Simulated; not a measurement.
Results of a calculation; reference values are marked as such.
All-electron atom: Ne IV in [He] 2s2 2p3. Code: a radial shooting solver on a logarithmic mesh with Libxc functionals. Model: Dirac Kohn-Sham, LDA (Slater exchange, Perdew-Wang correlation), spin-unpolarised, spherical densities, finite nucleus; open shells fill j = l - 1/2 first; Fermi nuclear charge, rms radius 3.0055 fm.

Unscreened Slater integrals over Kohn-Sham orbitals (hartree). Large and small components are both included.

| integral | value |
|---|---|
| F0(2p3/2,2p3/2) | 1.2154 |
| F2(2p3/2,2p3/2) | 0.56179 |
| F0(2p3/2,2p1/2) | 1.2165 |
| G2(2p3/2,2p1/2) | 0.56190 |
| F0(2p3/2,2s1/2) | 1.1664 |
| G1(2p3/2,2s1/2) | 0.70010 |
| F0(2p3/2,1s1/2) | 1.7046 |
| G1(2p3/2,1s1/2) | 0.22670 |
| F0(2p1/2,2p1/2) | 1.2177 |
| F0(2p1/2,2s1/2) | 1.1673 |
| G1(2p1/2,2s1/2) | 0.70011 |
| F0(2p1/2,1s1/2) | 1.7083 |
| G1(2p1/2,1s1/2) | 0.22748 |
| F0(2s1/2,2s1/2) | 1.1345 |
| F0(2s1/2,1s1/2) | 1.6017 |
| G0(2s1/2,1s1/2) | 0.13047 |
| F0(1s1/2,1s1/2) | 5.9435 |

Run time: the calculation behind this took 0.05 s of wall time on one thread (processor not recorded).
